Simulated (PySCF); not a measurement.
Several orderings of computed values.

All species are isolated and taken at one optimised geometry, non-relativistic unless stated. Electronic properties by PySCF.

Dipoles, sizes and rotational constants follow the conformer. The torsions of the flexible species, by atom-mapped SMILES:
- `[CH3:1][C:2]#[C:3][SiH2:4][CH2:5]/[CH:6]=[CH:7]/[Cl:8]`: C3–Si4–C5–C6 63°, Si4–C5–C6–C7 -100°
- `[CH3:1][CH2:2][CH2:3]/[C:4]([F:5])=[C:6](/[CH3:7])[F:8]`: C1–C2–C3–C4 -65°, C2–C3–C4–F5 -68°
- `[F:1][CH2:2][C:3]1=[CH:4][CH:5]=[CH:6][CH2:7][SiH+:8]1`: F1–C2–C3–C4 -179°
- `[O:1]=[CH:2][C@@H:3]([F:4])[CH2:5][SiH2:6][F:7]`: O1–C2–C3–F4 -158°, C2–C3–C5–Si6 57°, C3–C5–Si6–F7 32°
- `[O+:1]#[C:2][CH2:3][C:4]([F:5])([F:6])[C:7]([F:8])([F:9])[F:10]`: C2–C3–C4–F5 -62°, C3–C4–C7–F8 64°
- `[CH2:1]=[C:2]=[C:3]([CH3:4])[Si@H:5]([Cl:6])[CH:7]=[CH2:8]`: C2–C3–Si5–Cl6 -127°, C3–Si5–C7–C8 -26°
- `[CH2:1]=[C:2]([C:3]#[C:4][SiH2:5][CH3:6])[CH2:7][Cl:8]`: C1–C2–C7–Cl8 104°

**Question.** Rank by static isotropic polarisability, lowest first (PBE0/def2-SVPD at GFN2-xTB geometries).
A. `CC#C[SiH2]C/C=C/Cl`
B. `FCC1=CC=CC[SiH+]1`
C. `[O+]#CCC(F)(F)C(F)(F)F`
D. `CCC/C(F)=C(/C)F`
E. `O=C[C@@H](F)C[SiH2]F`

**Answer.** C (50.1 au), E (63.6 au), D (75.6 au), B (91.6 au), A (113.5 au).

**Question.** Rank by HOMO energy, lowest first (PBE0/def2-SVPD at GFN2-xTB geometries).
A. `C(/F)(=C(\F)CCC)C`
B. `O=C[C@@H](F)C[SiH2]F`
C. `[O+]#CCC(F)(F)C(F)(F)F`
D. `FCC1=CC=CC[SiH+]1`

**Answer.** C (-15.74 eV), D (-11.83 eV), B (-8.18 eV), A (-6.87 eV).

**Question.** Rank by lowest triplet excitation (Tamm–Dancoff), lowest first (TDA PBE0/def2-SVPD at GFN2-xTB geometries).
A. `O=C[C@@H](F)C[SiH2]F`
B. `CC#C[SiH2]C/C=C/Cl`
C. `FC(F)(F)C(F)(F)CC#[O+]`
D. `CCC/C(F)=C(/C)F`
E. `FCC1=CC=CC[SiH+]1`

**Answer.** E (1.92 eV), A (3.63 eV), B (3.96 eV), D (4.33 eV), C (5.51 eV).

**Question.** Rank by smallest rotational constant, lowest first (GFN2-xTB).
A. `O=C[C@@H](F)C[SiH2]F`
B. `C(C)C/C(=C(\F)C)F`
C. `C[SiH2]C#CC(CCl)=C`
D. `C=C=C(C)[Si@H](Cl)C=C`
E. `FC(C(F)(CC#[O+])F)(F)F`

**Answer.** C (0.504 GHz), D (0.790 GHz), E (0.983 GHz), B (1.142 GHz), A (1.276 GHz).

**Question.** Give the two extremes of that set in cm⁻¹.

**Answer.** `C=C(C#C[SiH2]C)CCl`: 0.0168 cm⁻¹; `O=C[C@@H](F)C[SiH2]F`: 0.0426 cm⁻¹.

**Question.** Rank by HOMO–LUMO gap, highest first (PBE0/def2-SVPD at GFN2-xTB geometries).
A. `[O+]#CCC(F)(F)C(F)(F)F`
B. `C1C=C(CF)[SiH+]CC=1`
C. `CCC/C(F)=C(/C)F`
D. `CC#C[SiH2]C/C=C/Cl`
E. `O=C[C@@H](F)C[SiH2]F`

**Answer.** C (7.37 eV), A (7.08 eV), D (6.64 eV), E (6.52 eV), B (3.88 eV).

**Question.** By how much do the two ends of that ranking differ?

**Answer.** By 3.49 eV, between `CCC/C(F)=C(/C)F` and `FCC1=CC=CC[SiH+]1`.

**Question.** Rank by lowest singlet excitation, highest first (TDDFT PBE0/def2-SVPD at GFN2-xTB geometries).
A. `Cl/C=C/C[SiH2]C#CC`
B. `C(C(F)(F)F)(F)(F)CC#[O+]`
C. `CCC/C(F)=C(/C)F`
D. `O=C[C@@H](F)C[SiH2]F`
E. `FCC1=CC=CC[SiH+]1`

**Answer.** C (6.39 eV), B (5.97 eV), A (5.85 eV), D (4.26 eV), E (3.20 eV).

**Question.** By how much do the two ends of that ranking differ?

**Answer.** By 3.19 eV, between `CCC/C(F)=C(/C)F` and `FCC1=CC=CC[SiH+]1`.

Time and hardware: 7 timed runs behind this (inputs of 12 to 18 atoms) needed 29 s to 2.5 min of wall time each (median 78 s), on one thread of various Arm Neoverse and Intel Xeon processors. The hosts were shared, so the times are rough.
